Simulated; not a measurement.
Ideal-gas functions of `F[SiH](F)[SiH3]` at 500 K and 1 bar, from a frequency run at PBE0-D4/def2-TZVP.

Molar mass 98.2 g/mol, point group Cs (symmetry number 1), electronic degeneracy 1, moments of inertia 78.869, 180.315, 232.046 u Å². Harmonic wavenumbers (cm⁻¹, unscaled): 86, 144, 200, 309, 415, 501, 532, 816, 818, 841, 908, 923, 935, 949, 2222, 2236, 2236, 2243.

Use S(trans) = R[1.5 ln M + 2.5 ln T − 1.1517]; rotational temperatures θ = 24.2544 K / I; S(rot) = R[ln(√π/σ · √(T³/θAθBθC)) + 1.5]; for each mode x = 1.438777 ν̃/T, S = R[x/(eˣ − 1) − ln(1 − e⁻ˣ)] and H = RT x/(eˣ − 1); 1 cm⁻¹ = 0.0119627 kJ/mol; R = 8.31446 J/(mol·K).

Question: By hand: the entropy, in J/(mol·K).

Answer: Translation 176.8. Rotation: θ = 0.3075, 0.1345, 0.1045 K, giving 117.4. Vibration, mode by mode: 19.95, 15.70, 13.02, 9.56, 7.32, 5.96, 5.54, 2.90, 2.88, 2.74, 2.35, 2.27, 2.21, 2.14, 0.10, 0.10, 0.10, 0.10, in all 94.9. Electronic 0.0. Sum 389.1 J/(mol·K).

Question: By hand: H − E and G − E in kJ/mol, counted from the electronic energy.

Answer: Zero-point energy ½ × 17314 × 0.0119627 = 103.6; thermal vibration 25.0; translation, rotation and pV give 4 RT = 16.6. H − E = 145.2 kJ/mol, and G − E = 145.2 − 500 × 389.1/1000 = -49.4 kJ/mol.

Vibration gives 24 % of the entropy, 35.6 J/(mol·K) of it from the modes under 150 cm⁻¹: soft modes count most, and the harmonic formula is weakest for them.

Wall times of runs on this molecule (8 atoms): PBE0-D4/def2-TZVP relaxation, 22 s; PBE0-D4/def2-TZVP vibrational analysis, 1.9 min. They ran on 2 threads (processor not recorded). The program was a development build.
